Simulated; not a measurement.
Two structures of CH5Cl2NSi, singlet, reached by relaxing down either side of one saddle point (PBE0-D4/def2-TZVP). Energies are electronic, without zero-point energy. Program: an electronic-structure code. Basis: def2-TZVPP and def2-QZVPP. Cores are frozen in the correlated methods. Extrapolation: Hartree–Fock as exp(−7.88 √X), correlation as X^−2.97. First:

```csv
atom,x (Å),y (Å),z (Å)
Si1,-0.1343,-1.7979,-0.1789
Cl2,1.9714,-1.5494,-0.5258
Cl3,-0.8406,-1.9082,-2.2040
H4,-1.3438,0.3796,-0.4790
N5,-0.3648,0.2060,-0.2656
C6,0.0526,0.9172,0.9508
H7,0.1727,0.5115,-1.0746
H8,1.1128,0.7276,1.1125
H9,-0.5068,0.5228,1.7990
H10,-0.1194,1.9908,0.8654
```

Second:

Si1  (-0.305, -1.189, -0.512)
Cl2  (1.337, -2.305, 0.030)
Cl3  (-0.768, -1.656, -2.444)
H4  (-1.383, -1.603, 0.403)
N5  (-0.064, 0.481, -0.440)
C6  (0.188, 1.191, 0.800)
H7  (0.276, 0.948, -1.266)
H8  (1.254, 1.266, 1.041)
H9  (-0.301, 0.669, 1.627)
H10  (-0.233, 2.198, 0.760)
(Å)

Which bonds change from the first to the second?

CH₅N ([CH3][NH2]) + SiCl₂ → CH₅Cl₂NSi ([CH3][NH][SiH]([Cl])[Cl]); bonds formed: Si1–H4; dative contacts that become bonds: Si1–N5; bonds broken: H4–N5.

Give the saddle point's structure and its height above each. (To be estimated.)

By the calculation: 191.3 kJ/mol above the first and 292.2 kJ/mol above the second (CCSD(T) at an estimated basis limit (MP2 extrapolated from triple and quadruple zeta, plus CCSD(T) − MP2 in triple zeta)).
Si1  (-0.318, -1.485, -0.417)
Cl2  (1.554, -2.153, 0.206)
Cl3  (-0.382, -1.780, -2.470)
H4  (-1.440, -0.426, 0.040)
N5  (-0.314, 0.349, -0.363)
C6  (0.195, 1.028, 0.815)
H7  (-0.270, 0.894, -1.219)
H8  (1.281, 1.142, 0.774)
H9  (-0.039, 0.422, 1.696)
H10  (-0.268, 2.009, 0.938)
(Å)

The T1 diagnostic stays at or below 0.013. The restricted Hartree–Fock reference is unstable towards an unrestricted one at one or more of these structures.

Losses and insertions of silylenes and their heavier kin drive the gas-phase chemistry of silicon and germanium vapour deposition.

Labels in which every atom is bracketed show which atoms are joined, not bond orders.

For scale, one of the runs: CCSD(T)/def2-TZVPP, 258 basis functions, launched by `dft run in.yaml --threads 8 --pin off --events-out ev --progress --plain --max-ram 19148MiB`. Time: 25 s of wall clock on 8 CPU threads of an AMD EPYC 9R45; the host was shared. Peak host memory: 5.6 GiB.
